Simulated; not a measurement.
All-electron atom: Ti V in [Ar]. Method: scalar-relativistic Kohn-Sham, PW91, spin-unpolarised, spherical densities, finite nucleus; Fermi nuclear charge, rms radius 3.5921 fm; computed with a radial shooting solver on a logarithmic mesh with Libxc functionals.

Unscreened Slater integrals over Kohn-Sham orbitals (hartree). Empty in this configuration: 3d.

\begin{tabular}{lr}
integral & value \\ \hline
F0(3p,3p) & 0.87862 \\
F2(3p,3p) & 0.44452 \\
F0(3p,3s) & 0.89992 \\
G1(3p,3s) & 0.60040 \\
F0(3p,2p) & 1.1883 \\
F2(3p,2p) & 0.23657 \\
G0(3p,2p) & 0.093944 \\
G2(3p,2p) & 0.097474 \\
F0(3p,2s) & 1.1667 \\
G1(3p,2s) & 0.072188 \\
F0(3p,3d) & 0.83137 \\
F2(3p,3d) & 0.40536 \\
G1(3p,3d) & 0.50162 \\
G3(3p,3d) & 0.30826 \\
F0(3s,3s) & 0.92333 \\
F0(3s,2p) & 1.2240 \\
G1(3s,2p) & 0.10200 \\
F0(3s,2s) & 1.2071 \\
G0(3s,2s) & 0.081621 \\
F0(3s,3d) & 0.85101 \\
G2(3s,3d) & 0.38690 \\
F0(2p,2p) & 3.1551 \\
F2(2p,2p) & 1.4791 \\
F0(2p,2s) & 2.9319 \\
G1(2p,2s) & 1.7086 \\
F0(2p,3d) & 1.0761 \\
F2(2p,3d) & 0.20393 \\
G1(2p,3d) & 0.14705 \\
G3(2p,3d) & 0.083306 \\
F0(2s,2s) & 2.7860 \\
F0(2s,3d) & 1.0722 \\
G2(2s,3d) & 0.13115 \\
F0(3d,3d) & 0.79396 \\
F2(3d,3d) & 0.38314 \\
F4(3d,3d) & 0.24175 \\
\end{tabular}

Timing: the run behind this needed 0.11 s (wall time) on one thread (processor not recorded).
